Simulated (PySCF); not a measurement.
Si(OH)3(NH2) (H5NO3Si), SMILES N[Si](O)(O)O. Atoms are numbered in the order given.

```xyz
10

N      1.5912    -0.5831    -0.1390
Si    -0.0145     0.0095    -0.0161
O     -0.0285     1.2826     1.0504
O     -0.6131     0.5823    -1.4427
O     -1.0050    -1.2401     0.4486
H      1.7562    -1.4349    -0.6662
H      2.3433     0.0809    -0.2943
H      0.3730     1.1269     1.9102
H     -1.5121     0.9248    -1.4174
H     -0.7236    -1.7478     1.2153
```

The structure is a stationary point at ωB97X-D3(BJ)/def2-SVP. The geometry has at least one imaginary mode, so it is a saddle point at that level. Other conformers were not sampled.

Level of theory: PBE/def2-TZVP (PySCF).

ESP charges are fitted to the potential on shells at 1.4 to 2.0 van der Waals radii. Atomic charges (e):

```tsv
atom	Mulliken	IAO	ESP fit	meta-Löwdin	Löwdin
N1	-0.58	(withheld)	-1.17	-0.75	-0.24
Si2	0.60	1.59	1.14	1.45	-0.34
O3	-0.47	(withheld)	-0.72	-0.75	-0.10
O4	-0.48	(withheld)	-0.68	-0.74	-0.08
O5	-0.47	(withheld)	-0.72	-0.75	-0.10
H6	0.23	0.28	0.43	0.24	0.16
H7	0.23	0.28	0.43	0.24	0.16
H8	0.31	(withheld)	0.42	0.35	0.17
H9	0.32	(withheld)	0.44	0.35	0.18
H10	0.31	(withheld)	0.42	0.35	0.17
```

### Question
Some entries are withheld; supply them. (The exact figures need the calculation; the answer reports its results.)

### Answer

- N1, IAO: -0.88
- O3, IAO: -0.79
- O4, IAO: -0.79
- O5, IAO: -0.79
- H8, IAO: 0.37
- H9, IAO: 0.37
- H10, IAO: 0.37

Computed Mayer and Wiberg (Löwdin basis) orders of the bonds:
```tsv
bond	Mayer	Wiberg
N1–Si2	1.18	1.51
Si2–O3	1.22	1.65
Si2–O4	1.26	1.67
Si2–O5	1.22	1.65
N1–H6	0.92	0.95
N1–H7	0.92	0.95
O3–H8	0.88	1.02
O4–H9	0.88	1.02
O5–H10	0.88	1.02
```
